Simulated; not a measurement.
Coherent X-ray form factor from a spherical all-electron density. Method: scalar-relativistic Kohn-Sham, TASK exchange with Perdew-Wang LDA correlation, spin-polarised, spherical densities, finite nucleus; meta-GGA in the generalised Kohn-Sham scheme; Fermi nuclear charge, rms radius of each element as measured or else 0.836 A^(1/3) + 0.57 fm; computed with a radial shooting solver on a logarithmic mesh with Libxc functionals.

| sin(theta)/lambda (1/angstrom) | f0 (electrons) |
|---|---|
| 0.05 | 99.085 |
| 0.1 | 96.491 |
| 0.15 | 92.612 |
| 0.2 | 87.949 |
| 0.25 | 82.976 |
| 0.3 | 78.053 |
| 0.4 | 69.136 |
| 0.5 | 61.791 |
| 0.6 | 55.806 |
| 0.8 | 46.671 |
| 1 | 40.023 |
| 1.25 | 33.779 |
| 1.5 | 28.774 |
| 2 | 21.000 |

The species is in the configuration that NIST lists as its ground one. Which atom or ion scatters so?

Answer. The nobelium ion No2+, [Rn] 5f14. Extrapolating in s^2 from the first two rows gives f0(0) = 99.9, near the electron count 100; among species with that count, the fall with angle is slower the higher Z, and the table is that of Z = 102; from so few rows the species is fixed only to a neighbour or two.

The run behind this took 0.32 s of wall time on one thread (processor not recorded).
